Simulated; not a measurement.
Question: Coulomb parameter of the 4f shell of the promethium ion Pm+ in the model configuration [Xe] 4f4 5d1 6s1, as a second difference U = [E(n + 1) + E(n - 1) - 2 E(n)] / (1)^2 with all orbitals relaxed. "Bare": the charge of the atom changes with n. "Screened": the 5d shell takes up the change at fixed total charge, which measures U(4f,4f) + U(5d,5d) - 2 U(4f,5d). Calculated with a radial shooting solver on a logarithmic mesh with Libxc functionals: Dirac Kohn-Sham, PBE, spin-unpolarised, spherical densities, finite nucleus; open shells are shared between the two j in proportion to 2j + 1; Fermi nuclear charge, rms radius 4.962 fm. Estimate both.

Answer: U(bare) = 14.705 eV, U(screened by 5d) = 4.680 eV, against the Slater integral F0(4f,4f) = 26.461 eV with frozen orbitals.

Run times: 5 timed runs behind this took 0.12 to 0.2 s of wall time each (median 0.13 s), on one thread (processor not recorded).
